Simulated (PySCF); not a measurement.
Molecule: SMILES FB(F)[SiH3], BF$_{2}$H$_{3}$Si.

Bonds (- single, = double, # triple, : aromatic): F1-B2 1.320 Å, B2-F3 1.319 Å, B2-Si4 2.035 Å. Si4 carries H5, H6, H7.

Spin–spin couplings on one PBE0-D3(BJ)/def2-SVP geometry, PySCF 2.14, gas phase, non-relativistic, equivalent pairs averaged; isotopes 29Si, 1H, 11B, 19F; basis pcJ-1.

Task: How do the couplings (Hz) change with the functional? Times are CPU seconds on shared hosts with different chips, so compare them loosely.

Result: 
```tsv
functional	functions	1J(Si4,H5)	1J(B2,Si4)	1J(F1,B2)	2J(F1,Si4)	2J(H5,H6)	2J(F1,F3)	3J(F1,H5)	core-s
HF	142	-251.6	-180.9	-65.5	-85.6	-8.7	4.1	8.0	12
LDA	142	-170.0	-103.7	-245.5	-63.3	-1.9	-425.5	6.3	6
PBE	142	-188.8	-120.4	-245.0	-70.5	-3.7	-372.2	6.9	10
KT2	142	-217.3	-111.8	-272.5	-63.8	-5.8	-397.8	7.4	10
B3LYP	142	-212.0	-135.8	-208.3	-74.6	-0.4	-287.9	8.3	12
PBE0	142	-197.6	-130.4	-204.4	-72.1	-4.3	-274.8	7.2	13
B97-2	142	-209.6	-143.3	-199.9	-73.8	-1.9	-292.5	6.2	13
BHandHLYP	142	-225.8	-148.4	-156.5	-77.7	-0.2	-171.9	9.0	14
CAM-B3LYP	142	-207.9	-135.4	-197.8	-76.0	0.4	-277.2	8.0	17
```

Hardware for the timed runs behind this: one thread of Arm Neoverse N1 or Arm Neoverse V1. The machines were shared with other jobs.
